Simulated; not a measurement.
Nudged elastic band run: ClGeH3O2

Input file:

```yaml
crystal:
  periodic: [false, false, false]
  atoms:
    - { symbol: Ge, position_ang: [0.214449, -0.023496, -0.027654] }
    - { symbol: Cl, position_ang: [0.367278, -0.026232, 2.12267] }
    - { symbol: H, position_ang: [1.605013, -0.017897, -0.667283] }
    - { symbol: O, position_ang: [-0.607553, 1.403969, -0.613275] }
    - { symbol: H, position_ang: [-1.564462, 1.373231, -0.416091] }
    - { symbol: O, position_ang: [-0.776113, -1.425425, -0.407936] }
    - { symbol: H, position_ang: [-0.894712, -1.980551, 0.38827] }
basis:
  gaussian: { orbitals: def2-SVP }
hamiltonian:
  xc: lda
neb:
  order_check: false
  images: 7
  f_tol: 0.05
  max_iterations: 60
  final_atoms:
    - { symbol: Ge, position_ang: [0.06755305, -0.09679138, -0.65930395] }
    - { symbol: Cl, position_ang: [1.70145239, 0.07521304, 2.14821735] }
    - { symbol: H, position_ang: [1.75948051, 0.03990935, 0.82482305] }
    - { symbol: O, position_ang: [-0.90430029, 1.36443529, -0.84731639] }
    - { symbol: H, position_ang: [-1.84669358, 1.14681831, -0.6722919] }
    - { symbol: O, position_ang: [-1.33065282, -1.14851094, -0.30748412] }
    - { symbol: H, position_ang: [-1.10293926, -2.07747467, -0.10794304] }
  initial_path:
    images:
      - { positions_ang: [[0.214449, -0.023496, -0.027654], [0.367278, -0.026232, 2.12267], [1.605013, -0.017897, -0.667283], [-0.607553, 1.403969, -0.613275], [-1.564462, 1.373231, -0.416091], [-0.776113, -1.425425, -0.407936], [-0.894712, -1.980551, 0.38827]] }
      - { positions_ang: [[0.16072886, -0.01776465, -0.02145451], [0.6184924, -0.01945701, 2.08954145], [1.63937337, -0.0143225, -0.46156565], [-0.66514439, 1.41401502, -0.60640968], [-1.62299598, 1.33364025, -0.51131175], [-0.79295355, -1.43017764, -0.4509275], [-0.99360071, -1.96233446, 0.34082863]] }
      - { positions_ang: [[0.10700871, -0.0120333, -0.01525503], [0.8697068, -0.01268203, 2.0564129], [1.67373374, -0.01074801, -0.2558483], [-0.72273579, 1.42406103, -0.59954435], [-1.68152996, 1.2940495, -0.6065325], [-0.80979409, -1.43493027, -0.49391899], [-1.09248942, -1.94411792, 0.29338727]] }
      - { positions_ang: [[0.05328857, -0.00630194, -0.00905554], [1.12092119, -0.00590704, 2.02328435], [1.70809412, -0.00717351, -0.05013095], [-0.78032718, 1.43410705, -0.59267903], [-1.74006393, 1.25445875, -0.70175325], [-0.82663464, -1.43968291, -0.53691049], [-1.19137813, -1.92590138, 0.2459459]] }
      - { positions_ang: [[-0.00043157, -0.00057059, -0.00285605], [1.37213559, 0.00086794, 1.99015579], [1.74245449, -0.00359901, 0.1555864], [-0.83791858, 1.44415306, -0.5858137], [-1.79859791, 1.21486799, -0.796974], [-0.84347518, -1.44443555, -0.57990198], [-1.29026684, -1.90768485, 0.19850454]] }
      - { positions_ang: [[0.01656458, -0.02462579, -0.16696803], [1.45446479, 0.01945422, 2.02967118], [1.74671099, 0.00727808, 0.32289556], [-0.85451401, 1.42422362, -0.65118938], [-1.81062183, 1.19785557, -0.76580347], [-0.96526959, -1.37045439, -0.51179752], [-1.24343495, -1.9501323, 0.12189265]] }
      - { positions_ang: [[0.03356074, -0.04868099, -0.33108], [1.53679399, 0.03804049, 2.06918657], [1.7509675, 0.01815517, 0.49020473], [-0.87110943, 1.40429418, -0.71656505], [-1.82264575, 1.18084315, -0.73463295], [-1.087064, -1.29647324, -0.44369305], [-1.19660305, -1.99257976, 0.04528075]] }
      - { positions_ang: [[0.0505569, -0.07273619, -0.49519198], [1.61912319, 0.05662677, 2.10870196], [1.755224, 0.02903226, 0.65751389], [-0.88770486, 1.38436473, -0.78194072], [-1.83466966, 1.16383073, -0.70346242], [-1.20885841, -1.22249209, -0.37558859], [-1.14977116, -2.03502721, -0.03133114]] }
      - { positions_ang: [[0.06755305, -0.09679138, -0.65930395], [1.70145239, 0.07521304, 2.14821735], [1.75948051, 0.03990935, 0.82482305], [-0.90430029, 1.36443529, -0.84731639], [-1.84669358, 1.14681831, -0.6722919], [-1.33065282, -1.14851094, -0.30748412], [-1.10293926, -2.07747467, -0.10794304]] }
```

Command:

```bash
$ dft run input.yaml --threads 2 --pin off --max-ram 3072MiB --backend cpu --events-out ev --progress --plain --runs-dir out
```

Output, in part (warnings, iteration lines, the closing report on the highest movable image, with atoms numbered from 0):

```
NEB end point (image 0): max|allowed force component| = 1.362e-2 eV/Å (the criterion of neb.relax_end_points is 1.000e-2)
NEB end point (image 8): max|allowed force component| = 8.325e-3 eV/Å (the criterion of neb.relax_end_points is 1.000e-2)
NEB iter   1: max|band force component| = 6.999e0 eV/Å  barrier→ = 2.6291 eV  barrier← = 1.4467 eV  Δτ_max = 0.2000 Å  (249 SCF iters)
NEB iter   2: max|band force component| = 1.254e0 eV/Å  barrier→ = 2.0095 eV  barrier← = 0.8271 eV  Δτ_max = 0.1598 Å  (219 SCF iters)
NEB iter   3: max|band force component| = 9.985e-1 eV/Å  barrier→ = 1.9142 eV  barrier← = 0.7319 eV  Δτ_max = 0.1997 Å  (212 SCF iters)
NEB iter   4: max|band force component| = 1.536e0 eV/Å  barrier→ = 1.8030 eV  barrier← = 0.6207 eV  Δτ_max = 0.0911 Å  (216 SCF iters)
NEB iter   5: max|band force component| = 6.244e-1 eV/Å  barrier→ = 1.7982 eV  barrier← = 0.6158 eV  Δτ_max = 0.0876 Å  (201 SCF iters)
NEB iter   6: max|band force component| = 3.822e-1 eV/Å  barrier→ = 1.8001 eV  barrier← = 0.6178 eV  CI = image 4  Δτ_max = 0.0506 Å  (194 SCF iters)
NEB iter   7: max|band force component| = 1.487e-1 eV/Å  barrier→ = 1.7953 eV  barrier← = 0.6130 eV  CI = image 4  Δτ_max = 0.0280 Å  (191 SCF iters)
NEB iter   8: max|band force component| = 9.099e-2 eV/Å  barrier→ = 1.7945 eV  barrier← = 0.6121 eV  CI = image 4  Δτ_max = 0.0278 Å  (184 SCF iters)
NEB iter   9: max|band force component| = 9.821e-2 eV/Å  barrier→ = 1.7939 eV  barrier← = 0.6116 eV  CI = image 4  Δτ_max = 0.0139 Å  (191 SCF iters)
NEB iter  10: max|band force component| = 7.523e-2 eV/Å  barrier→ = 1.7935 eV  barrier← = 0.6111 eV  CI = image 4  Δτ_max = 0.0139 Å  (189 SCF iters)
NEB iter  11: max|band force component| = 4.922e-2 eV/Å  barrier→ = 1.7932 eV  barrier← = 0.6109 eV  CI = image 4  Δτ_max = 0.0000 Å  (384 SCF iters)
Total energy: -73014.09429529 eV, -2683.2184746213 hartree
Atom 0 at     0.155838    -0.029513    -0.434332 Å, force     0.036906     0.011086     0.006068 eV/Å
Atom 1 at     1.028912    -0.026008     1.925988 Å, force    -0.003632     0.007135    -0.008299 eV/Å
Atom 2 at     1.610430    -0.057839     0.269015 Å, force     0.000265    -0.002967     0.001340 eV/Å
Atom 3 at    -0.769222     1.428187    -0.727856 Å, force    -0.002115    -0.010030     0.001851 eV/Å
Atom 4 at    -1.714230     1.254805    -0.527384 Å, force    -0.008375     0.008205     0.002000 eV/Å
Atom 5 at    -1.123547    -1.235281    -0.311571 Å, force    -0.022572    -0.018034     0.008106 eV/Å
Atom 6 at    -0.844281    -2.030752     0.184842 Å, force    -0.000478     0.004606    -0.011066 eV/Å
Dipole moment:    -0.128832    -0.346810    -0.224484 e Å
```

It converged. A vibrational analysis at the climbing image gives one clearly imaginary mode, 810i cm⁻¹: a first-order saddle point. The orbitals stay closed-shell, which can raise the energy where a bond breaks towards radicals; this wasn't checked here.

Final band (atoms are numbered from 1 in the order of the input):

```
image  path coordinate (Å)  energy (kcal/mol)  Ge1–Cl2 (Å)  Ge1–H3 (Å)  Cl2–H3 (Å)
    0                 0.00                0.0         2.16        1.53        3.05
    1                 0.39                0.9         2.15        1.53        2.91
    2                 0.78                9.2         2.18        1.52        2.53
    3                 1.17               28.9         2.30        1.53        2.12
    4                 1.56               41.4         2.52        1.62        1.76
    5                 1.89               34.3         2.71        1.83        1.46
    6                 2.22               28.6         2.99        2.10        1.34
    7                 2.56               27.5         3.18        2.24        1.33
    8                 2.89               27.3         3.25        2.25        1.33
```

The run took 73 s on 2 threads of Arm Neoverse V1, with other jobs on the host, peak memory 0.13 GiB.
